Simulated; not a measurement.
Species: Cr III. Configuration: [Ar] 3d3 4p1 (not the ground configuration). Calculated with a radial shooting solver on a logarithmic mesh with Libxc functionals: scalar-relativistic Kohn-Sham, r2SCAN, spin-polarised, spherical densities, finite nucleus; open shells are filled with parallel spins first; meta-GGA in the generalised Kohn-Sham scheme; Fermi nuclear charge, rms radius 3.6452 fm.

Normalised radial functions P(r) = r R(r), r in bohr:

| r | 3s up | 3p down |
|---|---|---|
| 0.002715 | 0.0699 | 0.0013 |
| 0.003563 | 0.0895 | 0.0021 |
| 0.00464 | 0.1130 | 0.0035 |
| 0.006091 | 0.1424 | 0.0058 |
| 0.007931 | 0.1763 | 0.0094 |
| 0.01041 | 0.2162 | 0.0156 |
| 0.01355 | 0.2582 | 0.0253 |
| 0.01779 | 0.3011 | 0.0410 |
| 0.02317 | 0.3358 | 0.0648 |
| 0.03041 | 0.3537 | 0.1019 |
| 0.0396 | 0.3392 | 0.1541 |
| 0.05197 | 0.2737 | 0.2283 |
| 0.06768 | 0.1460 | 0.3200 |
| 0.08883 | -0.0548 | 0.4271 |
| 0.1157 | -0.2945 | 0.5227 |
| 0.1518 | -0.5227 | 0.5727 |
| 0.1977 | -0.6269 | 0.5216 |
| 0.2595 | -0.5057 | 0.3158 |
| 0.3379 | -0.1252 | -0.0410 |
| 0.4435 | 0.4479 | -0.5047 |
| 0.5775 | 0.9595 | -0.9088 |
| 0.758 | 1.1887 | -1.1091 |
| 0.9871 | 1.0405 | -1.0213 |
| 1.296 | 0.6626 | -0.7218 |
| 1.687 | 0.3084 | -0.3924 |
| 2.214 | 0.0944 | -0.1509 |
| 2.883 | 0.0191 | -0.0404 |
| 3.785 | 0.0022 | -0.0063 |
| 4.928 | 0.0001 | -0.0006 |
| 6.469 | 0.0000 | 0.0000 |
| 8.423 | 0.0000 | 0.0000 |

3s up: eigenvalue -107.52 eV, 2 radial nodes at r = 0.0831, 0.360 bohr, <r> = 0.887 bohr, 90 % of the charge inside 1.32 bohr. 3p down: eigenvalue -72.842 eV, 1 radial node at r = 0.329 bohr, <r> = 0.943 bohr, 90 % of the charge inside 1.44 bohr.

Time and hardware: the run behind this needed 0.09 s (wall time) on one thread (processor not recorded).
